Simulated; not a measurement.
Reactions of `BS[SiH2]OC`.

Gas-phase electronic energies from the program, PBE0-D4/def2-TZVP geometries. CCSD(T)/CBS is the MP2 limit (def2-TZVPP, def2-QZVPP) plus CCSD(T) − MP2 in def2-TZVPP, frozen cores. This one scheme is used for every species. Functionals use def2-TZVPP. For Ge, Se outer-core shells are correlated without core-valence functions, which leaves a few kJ/mol of doubt a bond. Scalar relativity is left out up to krypton. One conformer a species, not always the lowest. Close contacts that the SMILES don't draw, and that count in the energies: H···Al 1.99 Å in `B[NH][AlH][Cl]`.

| reaction | B2PLYP (kcal/mol) | r2SCAN-D4 (kcal/mol) | ωB97M-V (kcal/mol) |
| --- | --- | --- | --- |
| `BS[SiH2]OC` + H₂ → `CO[SiH3]` + `BS` | 8.4 | 11.3 | 10.0 |
| `BS[SiH2]OC` + `NC(O)[SeH]` → `B[Se]C(N)O` + `CO[SiH2]S` | -0.6 | -0.1 | -0.8 |
| `BS[SiH2]OC` → `BS[SiH3]` + `C=O` | 46.7 | 50.6 | 49.7 |
| `BS[SiH2]OC` + `F[SiH2]CS` → `CO[SiH2][SiH2]F` + `BSCS` | 30.0 | 29.8 | 31.6 |
| `BS[SiH2]OC` + `C[BH][GeH2][Cl]` → `BS[SiH2]BC` + `C[O][GeH2][Cl]` | 21.5 | 20.9 | 22.3 |
| `BS[SiH2]OC` + `[NH2][GeH3]` → `CO[SiH2][NH][GeH3]` + `BS` | -4.3 | -3.1 | -4.1 |
| `BS[SiH2]OC` + CH₄ → `BS[SiH2]C` + CH₃OH | 25.5 | 24.9 | 24.6 |
| `BS[SiH2]OC` + `N[SiH](F)F` → `BN[SiH](F)F` + `CO[SiH2]S` | -9.1 | -7.7 | -9.1 |
| `BS[SiH2]OC` + `[NH2][AlH][Cl]` → `B[NH][AlH][Cl]` + `CO[SiH2]S` | -5.1 | -6.1 | -6.3 |
| `BS[SiH2]OC` → `CS[SiH2]BO` | 8.4 | 7.1 | 7.7 |

Task: Give the CCSD(T)/CBS values in the same order. (Best estimate.)

Result: The calculation gave: 10.8, -1.7, 49.6, 30.8, 21.8, -3.8, 24.6, -8.3, -5.5, 7.5 kcal/mol.

Largest T1 diagnostic: 0.015, for `C=O`.

Wall times of runs on species here (2 to 14 atoms): PBE0-D4/def2-TZVPP single point (25 runs), 0.05 to 15 s each on 2 to 4 threads, plus one NVIDIA H100 GPU for one of the runs; PBE0-D4/def2-TZVP vibrational analysis (20 runs), 0.15 s to 5.7 min each on 2 to 4 threads, plus one NVIDIA H100 GPU for one of the runs. They ran on various AMD EPYC, Arm Neoverse and Intel Xeon processors (where recorded). Some hosts and some GPUs were shared with other jobs. The program was a development build.
